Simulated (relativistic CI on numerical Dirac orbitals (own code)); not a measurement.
# What each ingredient does to the levels of Mt³⁸⁺

Base calculation: Dirac-Coulomb-Breit CI, KLI orbitals optimised for each configuration, model QED, unscaled Slater integrals.

CI space (outside the closed core [Kr] 4d10 4f14): 5s²5p⁶5d³, 5s²5p⁶5d²5f, 5s²5p⁵5d⁴, 5s²5p⁶5d²5g, 5s²5p⁶5d²6s, 5s5p⁶5d⁴, 5s²5p⁶5d5f6s, 5s²5p⁶5d²6p, 5s5p⁶5d³5f, 5s²5p⁶5d5f5g, 5s²5p⁶5d5f², 5s²5p⁶5f³, 5s²5p⁶5f²5g, 5s²5p⁶5f²6s, 5s²5p⁶5f²6p, 5s²5p⁶5d5g², 5s²5p⁶5f5g², 5s²5p⁶5g³, 5s²5p⁶5g²6s, 5s²5p⁶5g²6p, 5s²5p⁶5d6s², 5s²5p⁶5f6s², 5s²5p⁶5g6s², 5s²5p⁶6s²6p, 5p⁶5d⁵, 5p⁵5d⁶, 5s²5p⁶5d5f6p, 5s²5p⁶5f5g6p, 5s²5p⁶5f6s6p, 5s²5p⁶5f6p². Double excitations out of closed p, d and f shells are left out; levels of such configurations are missing from the list, as are those of other unlisted configurations, and high levels can miss mixing partners. These lack a partner that the ground configuration has and come out too high: 5s5p⁶5d³5f.

Variants: (1) only the first 3 configurations. Shifts of the energy above 5s²5p⁶5d³ ²D3/2, in cm⁻¹, for the lowest level and the first level of each name with at least 55 % of one term (blank where a level changes its place among those of its configuration and J or its character, or is not in the variant):

```csv
Level,Base,Δ(1)
5s²5p⁶5d³ ²D3/2,0,0
5s²5p⁶5d³ ⁴F5/2,252596,-1808
5s²5p⁶5d³ ⁴P1/2,279846,+940
5s²5p⁶5d³ ⁴F7/2,527812,-2138
5s²5p⁶5d³ ²P1/2,557828,+1349
5s²5p⁶5d³ ²H11/2,568886,-2426
5s²5p⁶5d³ ²F7/2,587119,+1143
5s²5p⁵5d⁴ ²I°13/2,1831397,-4973
```

At this charge energies of transitions that change n are usually good to better than 1 %, and those within a shell (Δn = 0) to a few per cent. Terms inside the open d or f shell come out 10 to 20 % too wide with unscaled integrals.

Ionisation energy from the two ground configurations alone: base 1351.99 eV. The NIST ASD value (theoretical) is 1352 eV.

LS names give the leading component of a level, which can be under half, so a name can repeat, a term be missing and a line seem to break the LS rules.

Run times: of two timed runs behind this, the shorter took 0.38 s of wall time and the longer 3.6 s, on one thread of Intel Xeon Platinum 8375C (Ice Lake). The hosts were shared with other jobs, which can slow a run.
